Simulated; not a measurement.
Reactions of C₃H₇NOSi, SMILES `CO[SiH](C)C#N`.

Isolated molecules relaxed with PBE0-D4/def2-TZVP; ΔE leaves out vibrations. CBS: MP2 limit from def2 TZ/QZ plus the TZ coupled-cluster correction, frozen cores. This one scheme is used for every species. Functionals use def2-TZVPP. B3LYP here is the variant with VWN-RPA as its local correlation; programs differ in this. Triplets are unrestricted, without spin–orbit coupling. def2 core potentials past Kr. For Ge, Sn outer-core shells are correlated without core-valence functions, which leaves a few kJ/mol of doubt a bond. Scalar relativity is left out up to krypton. Each species was taken in one conformer, which may not be the lowest.

```json
{"reaction": "`CO[SiH](C)C#N` + `[F][Sn][SH]` → `C[S][Sn][F]` + `CO[SiH2]C#N`", "CCSD/CBS(def2) (kJ/mol)": "71", "B3LYP-D4 (kJ/mol)": "67", "PBE0-D4 (kJ/mol)": "70", "r2SCAN-D4 (kJ/mol)": "72"}
{"reaction": "`CO[SiH](C)C#N` + `O[Si](O)(O)O` → `CO[SiH](C)O[Si](O)(O)O` + `C#N`", "CCSD/CBS(def2) (kJ/mol)": "-81", "B3LYP-D4 (kJ/mol)": "-82", "PBE0-D4 (kJ/mol)": "-73", "r2SCAN-D4 (kJ/mol)": "-77"}
{"reaction": "`CO[SiH](C)C#N` + `[NH2][GeH]([Cl])[Cl]` → `C[NH][GeH]([Cl])[Cl]` + `CO[SiH2]C#N`", "CCSD/CBS(def2) (kJ/mol)": "88", "B3LYP-D4 (kJ/mol)": "85", "PBE0-D4 (kJ/mol)": "89", "r2SCAN-D4 (kJ/mol)": "92"}
{"reaction": "`CO[SiH](C)C#N` + CH₄ → `C[SiH](C)C#N` + CH₃OH", "CCSD/CBS(def2) (kJ/mol)": "104", "B3LYP-D4 (kJ/mol)": "108", "PBE0-D4 (kJ/mol)": "96", "r2SCAN-D4 (kJ/mol)": "105"}
{"reaction": "`CO[SiH](C)C#N` + H₂S → `CO[SiH](C)S` + `C#N`", "CCSD/CBS(def2) (kJ/mol)": "-16", "B3LYP-D4 (kJ/mol)": "-16", "PBE0-D4 (kJ/mol)": "-21", "r2SCAN-D4 (kJ/mol)": "-19"}
{"reaction": "`CO[SiH](C)C#N` → `COC#N` + `C[SiH]`", "CCSD/CBS(def2) (kJ/mol)": "459", "B3LYP-D4 (kJ/mol)": "441", "PBE0-D4 (kJ/mol)": "444", "r2SCAN-D4 (kJ/mol)": "459"}
{"reaction": "`CO[SiH](C)C#N` + H₂S → `C[SiH](S)C#N` + CH₃OH", "CCSD/CBS(def2) (kJ/mol)": "47", "B3LYP-D4 (kJ/mol)": "48", "PBE0-D4 (kJ/mol)": "35", "r2SCAN-D4 (kJ/mol)": "43"}
{"reaction": "`CO[SiH](C)C#N` → `C#N` + `CO[Si]C`", "CCSD/CBS(def2) (kJ/mol)": "239", "B3LYP-D4 (kJ/mol)": "231", "PBE0-D4 (kJ/mol)": "245", "r2SCAN-D4 (kJ/mol)": "253"}
{"reaction": "`CO[SiH](C)C#N` → `C[SiH2]C1N=CO1`", "CCSD/CBS(def2) (kJ/mol)": "277", "B3LYP-D4 (kJ/mol)": "265", "PBE0-D4 (kJ/mol)": "230", "r2SCAN-D4 (kJ/mol)": "245"}
{"reaction": "`CO[SiH](C)C#N` → `CO[SiH2]C#N` + `[CH2]` (triplet)", "CCSD/CBS(def2) (kJ/mol)": "481", "B3LYP-D4 (kJ/mol)": "484", "PBE0-D4 (kJ/mol)": "491", "r2SCAN-D4 (kJ/mol)": "473"}
```

Question: Give the CCSD(T)/CBS values in the same order. (Estimate.)

Answer: The calculation gave: 69, -80, 88, 103, -18, 460, 45, 239, 268, 492 kJ/mol.

Largest T1 diagnostic: 0.016, for `[F][Sn][SH]`.

Wall-clock times of runs on species here (3 to 19 atoms): PBE0-D4/def2-TZVPP single point (20 runs), 0.25 to 8 s each on 2 to 6 threads, plus one NVIDIA H100 GPU for 2 of the runs; B3LYP-D4/def2-TZVPP single point (20 runs), 0.25 to 12 s each on 2 to 6 threads, plus one NVIDIA H100 GPU for 2 of the runs; PBE0-D4/def2-TZVP relaxation (20 runs), 0.6 to 78 s each on 2 to 6 threads, plus one NVIDIA H100 GPU for 2 of the runs; PBE0-D4/def2-TZVP vibrational analysis (17 runs), 1.7 s to 9.8 min each on 2 to 4 threads. They ran on various AMD EPYC, Arm Neoverse and Intel Xeon processors (where recorded). Some hosts and some GPUs were shared, so the times are rough. The program was a development build.
